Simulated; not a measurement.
Born–Oppenheimer molecular dynamics of CH$_{9}$AlO$_{2}$ (13 atoms, charge 0, multiplicity 1). It starts from a rough guess of a transition structure, not a stationary point.

Computed with UKS PBE0-D4/6-31G.

```json
{
 "ensemble": "NVE (velocity Verlet)",
 "time step": "0.5 fs",
 "steps asked": "150",
 "starting velocities drawn for": "100 K",
 "seed": "368089"
}
```

Frames 0.5 fs apart, positions in Å, forces in eV/Å.

Velocities at 45.0 fs (Å/ps):

```
Al 2.10 -7.74 4.36
C 9.74 9.86 5.19
H 4.85 10.02 7.68
H 0.33 18.84 -17.45
H -2.40 11.61 -22.24
O -8.07 -2.64 -4.78
H 21.45 14.86 28.34
O -1.13 8.24 -5.54
H -0.40 -15.06 -4.81
H -32.37 -11.29 3.88
H 28.42 -6.05 16.85
H -13.12 -21.20 -13.64
H -32.74 -0.91 -13.19
```

```xyz
13
Properties=species:S:1:pos:R:3:forces:R:3 time_fs=45.0 energy_less_start_eV=-0.667 T=570
Al -0.003 -1.381 0.533 -2.34 -0.84 -2.40
C 1.227 0.773 0.987 -0.90 -0.70 -0.23
H 1.204 -2.371 -0.015 -0.25 0.57 0.33
H -0.755 -1.589 2.006 0.46 0.43 -0.57
H -1.088 0.720 -1.243 -1.69 -3.53 0.61
O -1.276 -1.008 -0.959 1.60 0.38 2.26
H 0.579 0.951 0.045 0.48 -0.39 0.93
O -0.573 1.451 -1.472 2.59 1.81 -0.21
H 0.699 0.937 1.938 -0.02 0.11 -0.40
H 1.833 -0.159 1.081 -0.21 0.40 -0.33
H 1.957 1.550 0.860 0.59 0.55 -0.01
H -1.942 -1.293 -1.602 0.46 -0.39 0.47
H -1.121 2.176 -1.699 -0.76 1.59 -0.45
13
Properties=species:S:1:pos:R:3:forces:R:3 time_fs=45.5 energy_less_start_eV=-0.693 T=588
Al -0.002 -1.385 0.535 -2.37 -0.79 -2.52
C 1.231 0.778 0.989 -0.78 -0.71 -0.12
H 1.206 -2.365 -0.011 -0.21 0.53 0.31
H -0.754 -1.579 1.996 0.42 0.41 -0.47
H -1.091 0.722 -1.253 -1.58 -3.48 0.59
O -1.280 -1.009 -0.962 1.39 0.28 2.04
H 0.591 0.958 0.061 0.32 -0.35 0.69
O -0.573 1.455 -1.474 2.18 2.13 -0.30
H 0.698 0.930 1.935 -0.06 0.21 -0.27
H 1.817 -0.164 1.083 -0.08 0.35 -0.35
H 1.972 1.548 0.868 0.56 0.49 0.04
H -1.948 -1.304 -1.608 0.69 -0.28 0.69
H -1.138 2.177 -1.706 -0.46 1.22 -0.34
13
Properties=species:S:1:pos:R:3:forces:R:3 time_fs=46.0 energy_less_start_eV=-0.748 T=625
Al -0.002 -1.389 0.537 -2.39 -0.72 -2.64
C 1.236 0.783 0.992 -0.57 -0.68 0.03
H 1.208 -2.358 -0.006 -0.17 0.48 0.29
H -0.752 -1.569 1.986 0.36 0.39 -0.34
H -1.099 0.715 -1.262 -1.16 -2.95 0.44
O -1.284 -1.011 -0.964 1.23 0.20 1.88
H 0.603 0.964 0.077 0.11 -0.28 0.36
O -0.573 1.460 -1.477 1.38 2.07 -0.28
H 0.698 0.923 1.932 -0.10 0.31 -0.12
H 1.800 -0.169 1.084 0.04 0.28 -0.36
H 1.988 1.547 0.876 0.47 0.37 0.09
H -1.953 -1.316 -1.613 0.86 -0.20 0.85
H -1.156 2.182 -1.714 -0.07 0.73 -0.18
13
Properties=species:S:1:pos:R:3:forces:R:3 time_fs=46.5 energy_less_start_eV=-0.801 T=661
Al -0.001 -1.393 0.539 -2.40 -0.65 -2.75
C 1.240 0.787 0.994 -0.27 -0.61 0.22
H 1.209 -2.350 0.000 -0.12 0.42 0.26
H -0.750 -1.557 1.974 0.30 0.36 -0.21
H -1.108 0.701 -1.270 -0.54 -2.11 0.21
O -1.287 -1.012 -0.965 1.13 0.16 1.77
H 0.615 0.969 0.095 -0.13 -0.19 -0.02
O -0.573 1.465 -1.480 0.38 1.71 -0.21
H 0.697 0.917 1.928 -0.14 0.40 0.03
H 1.784 -0.172 1.083 0.17 0.21 -0.37
H 2.005 1.546 0.885 0.33 0.22 0.14
H -1.955 -1.328 -1.615 0.95 -0.15 0.94
H -1.175 2.188 -1.723 0.32 0.22 -0.01
13
Properties=species:S:1:pos:R:3:forces:R:3 time_fs=47.0 energy_less_start_eV=-0.827 T=679
Al -0.001 -1.397 0.540 -2.40 -0.57 -2.86
C 1.245 0.792 0.997 0.08 -0.51 0.46
H 1.210 -2.341 0.006 -0.06 0.35 0.22
H -0.746 -1.544 1.962 0.23 0.34 -0.06
H -1.119 0.682 -1.277 0.10 -1.19 -0.02
O -1.290 -1.013 -0.967 1.11 0.17 1.73
H 0.627 0.974 0.113 -0.40 -0.07 -0.44
O -0.573 1.470 -1.483 -0.61 1.21 -0.13
H 0.696 0.912 1.924 -0.17 0.49 0.17
H 1.768 -0.175 1.082 0.30 0.13 -0.37
H 2.023 1.547 0.894 0.16 0.04 0.19
H -1.955 -1.341 -1.616 0.97 -0.14 0.95
H -1.193 2.195 -1.731 0.68 -0.24 0.15
13
Properties=species:S:1:pos:R:3:forces:R:3 time_fs=47.5 energy_less_start_eV=-0.815 T=671
Al -0.001 -1.402 0.541 -2.39 -0.47 -2.97
C 1.249 0.796 0.999 0.44 -0.42 0.72
H 1.211 -2.331 0.013 0.01 0.28 0.18
H -0.742 -1.531 1.950 0.14 0.31 0.10
H -1.130 0.661 -1.285 0.68 -0.35 -0.20
O -1.294 -1.014 -0.968 1.16 0.21 1.76
H 0.638 0.979 0.130 -0.66 0.05 -0.86
O -0.572 1.475 -1.486 -1.45 0.70 -0.05
H 0.695 0.908 1.921 -0.19 0.56 0.30
H 1.752 -0.178 1.081 0.42 0.05 -0.36
H 2.042 1.547 0.904 -0.02 -0.14 0.22
H -1.953 -1.354 -1.614 0.91 -0.16 0.89
H -1.209 2.201 -1.739 0.96 -0.60 0.29
13
Properties=species:S:1:pos:R:3:forces:R:3 time_fs=48.0 energy_less_start_eV=-0.774 T=643
Al -0.001 -1.406 0.542 -2.38 -0.37 -3.08
C 1.254 0.800 1.002 0.76 -0.34 0.96
H 1.212 -2.321 0.020 0.08 0.19 0.13
H -0.738 -1.516 1.939 0.06 0.29 0.26
H -1.139 0.638 -1.293 1.12 0.34 -0.33
O -1.297 -1.015 -0.969 1.28 0.29 1.85
H 0.648 0.984 0.144 -0.89 0.17 -1.24
O -0.573 1.481 -1.489 -2.09 0.22 0.00
H 0.693 0.905 1.918 -0.19 0.61 0.39
H 1.738 -0.181 1.078 0.51 -0.02 -0.35
H 2.060 1.547 0.914 -0.21 -0.31 0.25
H -1.948 -1.367 -1.610 0.78 -0.21 0.76
H -1.223 2.205 -1.746 1.17 -0.87 0.39
13
Properties=species:S:1:pos:R:3:forces:R:3 time_fs=48.5 energy_less_start_eV=-0.722 T=608
Al -0.001 -1.410 0.543 -2.36 -0.26 -3.18
C 1.259 0.804 1.005 0.98 -0.27 1.15
H 1.213 -2.310 0.028 0.16 0.11 0.08
H -0.734 -1.501 1.928 -0.03 0.26 0.43
H -1.146 0.617 -1.302 1.43 0.87 -0.40
O -1.299 -1.016 -0.969 1.45 0.40 1.99
H 0.655 0.990 0.156 -1.04 0.28 -1.51
O -0.573 1.486 -1.492 -2.51 -0.20 0.03
H 0.691 0.904 1.917 -0.17 0.64 0.45
H 1.725 -0.184 1.074 0.59 -0.07 -0.33
H 2.079 1.546 0.925 -0.37 -0.45 0.26
H -1.942 -1.381 -1.604 0.60 -0.30 0.57
H -1.234 2.208 -1.753 1.28 -1.02 0.45
13
Properties=species:S:1:pos:R:3:forces:R:3 time_fs=49.0 energy_less_start_eV=-0.679 T=578
Al -0.002 -1.414 0.543 -2.36 -0.14 -3.26
C 1.264 0.809 1.009 1.07 -0.22 1.23
H 1.214 -2.298 0.036 0.24 0.02 0.03
H -0.730 -1.486 1.917 -0.12 0.24 0.58
H -1.149 0.597 -1.311 1.63 1.25 -0.43
O -1.302 -1.018 -0.969 1.66 0.54 2.17
H 0.660 0.996 0.164 -1.09 0.36 -1.64
O -0.574 1.492 -1.495 -2.72 -0.59 0.07
H 0.688 0.904 1.916 -0.13 0.66 0.47
H 1.713 -0.187 1.070 0.65 -0.09 -0.30
H 2.096 1.544 0.936 -0.51 -0.55 0.26
H -1.934 -1.395 -1.597 0.38 -0.41 0.34
H -1.242 2.208 -1.758 1.29 -1.06 0.48
13
Properties=species:S:1:pos:R:3:forces:R:3 time_fs=49.5 energy_less_start_eV=-0.657 T=563
Al -0.003 -1.419 0.543 -2.35 -0.03 -3.33
C 1.269 0.813 1.012 1.00 -0.18 1.18
H 1.216 -2.287 0.044 0.32 -0.06 -0.01
H -0.726 -1.470 1.909 -0.20 0.22 0.72
H -1.148 0.580 -1.322 1.73 1.51 -0.43
O -1.304 -1.018 -0.969 1.88 0.68 2.35
H 0.662 1.002 0.168 -1.01 0.41 -1.59
O -0.575 1.497 -1.498 -2.75 -0.97 0.11
H 0.685 0.906 1.917 -0.06 0.65 0.45
H 1.703 -0.190 1.065 0.68 -0.09 -0.27
H 2.111 1.541 0.948 -0.60 -0.61 0.25
H -1.926 -1.411 -1.589 0.15 -0.54 0.11
H -1.247 2.206 -1.762 1.22 -0.99 0.46
13
Properties=species:S:1:pos:R:3:forces:R:3 time_fs=50.0 energy_less_start_eV=-0.662 T=566
Al -0.003 -1.423 0.543 -2.36 0.08 -3.37
C 1.274 0.817 1.016 0.78 -0.17 1.02
H 1.219 -2.276 0.051 0.39 -0.15 -0.06
H -0.722 -1.453 1.902 -0.26 0.21 0.83
H -1.143 0.567 -1.334 1.76 1.69 -0.41
O -1.306 -1.019 -0.969 2.08 0.80 2.51
H 0.662 1.010 0.169 -0.82 0.41 -1.38
O -0.577 1.502 -1.501 -2.62 -1.35 0.17
H 0.682 0.909 1.918 0.02 0.63 0.39
H 1.694 -0.193 1.059 0.68 -0.06 -0.23
H 2.126 1.536 0.960 -0.65 -0.62 0.22
H -1.917 -1.428 -1.580 -0.05 -0.65 -0.09
H -1.249 2.201 -1.766 1.04 -0.83 0.41
13
Properties=species:S:1:pos:R:3:forces:R:3 time_fs=50.5 energy_less_start_eV=-0.691 T=586
Al -0.005 -1.427 0.542 -2.37 0.18 -3.39
C 1.280 0.821 1.020 0.43 -0.18 0.77
H 1.222 -2.265 0.059 0.46 -0.22 -0.10
H -0.720 -1.436 1.897 -0.31 0.19 0.91
H -1.134 0.558 -1.347 1.73 1.80 -0.38
O -1.308 -1.020 -0.968 2.23 0.88 2.61
H 0.660 1.019 0.166 -0.55 0.39 -1.05
O -0.579 1.507 -1.503 -2.34 -1.76 0.25
H 0.679 0.914 1.921 0.12 0.59 0.30
H 1.687 -0.197 1.052 0.66 0.00 -0.19
H 2.139 1.530 0.973 -0.66 -0.59 0.19
H -1.908 -1.446 -1.572 -0.18 -0.73 -0.23
H -1.248 2.194 -1.768 0.77 -0.56 0.31
```

Of the whole run (75 fs, mean temperature of the second half 733 K): The conserved energy stayed within 0.36 meV per atom of its start (net change 0.12 meV per atom), so the integration is sound. The system heated up, since it started high on the potential surface and ran downhill. A run of 0.075 ps of so small a system gives no equilibrium averages. The orbitals stay closed-shell, which can raise the energy where a bond breaks towards radicals; this wasn't checked here. Limits of this set-up: no polarisation functions.

The run took 10 min on 1 thread of Arm Neoverse V2, with other jobs on the host, peak memory 0.17 GiB.
